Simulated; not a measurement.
Q: Coulomb parameter of the 5d shell of neutral osmium in the model configuration [Xe] 4f14 5d4 6s2 6p2, as a second difference U = [E(n + 0.5) + E(n - 0.5) - 2 E(n)] / (0.5)^2 with all orbitals relaxed. "Bare": the charge of the atom changes with n. "Screened": the 6p shell takes up the change at fixed total charge, which measures U(5d,5d) + U(6p,6p) - 2 U(5d,6p). Method: scalar-relativistic Kohn-Sham, PBE, spin-unpolarised, spherical densities, finite nucleus; Fermi nuclear charge, rms radius 5.4126 fm; computed with a radial shooting solver on a logarithmic mesh with Libxc functionals. Estimate both.

A: U(bare) = 9.365 eV, U(screened by 6p) = 2.341 eV, against the Slater integral F0(5d,5d) = 14.979 eV with frozen orbitals. The step up makes a negative ion, whose loosely bound charge lowers the bare value.

Timing: 5 timed runs behind this needed 0.15 to 0.16 s of wall time each (median 0.15 s), on one thread of Arm Neoverse V2. The hosts were shared, so the times are rough.
